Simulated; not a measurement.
Cost and result for the atomization energy of C₂H₆O₃Si (`O=CO[SiH2]CO`) (12 atoms, 11 bonds).

```xyz
12

O    -0.205   -0.868   -2.127
C    -1.136   -1.288   -1.499
O    -1.231   -1.258   -0.176
Si    0.072   -0.658    0.742
C     0.440    1.133    0.307
O     1.229    1.634    1.378
H    -2.026   -1.748   -1.954
H    -0.428   -0.770    2.129
H     1.246   -1.535    0.528
H    -0.499    1.693    0.191
H     0.966    1.169   -0.653
H     1.572    2.497    1.133
```

The species carries charge 0 and has multiplicity 1. All single points use the PBE0-D4/def2-TZVP geometry. It is one conformer, not always the lowest. Program: an electronic-structure code. All runs use 4 threads of an Arm Neoverse V2 on a shared host. Times are those of one run each, without the atoms' runs, and a repeat can differ threefold. Electronic energies, without spin–orbit coupling; frozen cores. CCSD(T)/CBS adds CCSD(T) − MP2 in def2-TZVPP to the MP2 limit, and its time is that of the two runs behind it. T1 = 0.014. B3LYP takes the VWN-RPA correlation (the form of Gaussian; ORCA's B3LYP/G).

CCSD(T)/CBS is a level of theory with its own doubt, some kJ/mol a heavy atom from the limit and from the frozen cores, so smaller differences don't rank the functionals.

```tsv
level	functions	wall time	atomization (kcal/mol)	difference from CCSD(T)/CBS	per bond
PBE-D4/def2-TZVPP (with forces)	281	2.8 s	1154.1	26.7	2.4
PBE0-D4/def2-TZVPP	281	3.2 s	1122.9	-4.5	-0.4
r2SCAN-D4/def2-TZVPP (with forces)	281	5 s	1129.2	1.8	0.2
B3LYP-D4/def2-TZVPP (with forces)	281	5.5 s	1123.4	-4.0	-0.4
B2PLYP/def2-TZVPP	281	7.5 s	1113.8	-13.6	-1.2
ωB97X-V/def2-TZVPP	281	8.5 s	1129.9	2.5	0.2
ωB97M-V/def2-TZVPP (with forces)	281	13 s	1130.0	2.6	0.2
MP2/def2-QZVPP	535	27 s	1142.8	15.4	1.4
CCSD(T)/def2-TZVPP	281	5.6 min	1094.9	-32.5	-3.0
CCSD(T)/CBS(def2)	–	6 min	1127.4	0.0	0.0
```

From PBE to PBE0 (25 % exact exchange), in def2-TZVPP and without D4, the atomization energy moves by −30.3 kcal/mol: exact exchange takes away binding that semilocal exchange gives to molecules. In def2-TZVPP, CCSD(T) changes the Hartree–Fock value by +308.0 kcal/mol (the triples alone add +20.0 kcal/mol) and MP2 changes it by +336.5 kcal/mol; breaking electron pairs costs correlation energy, which Hartree–Fock lacks. The D4 term adds +9.1 kcal/mol with B3LYP and +4.8 kcal/mol with PBE0; it sums over pairs of atoms, weighted by their polarisabilities, and B3LYP, whose exchange is more repulsive, gets the larger term.
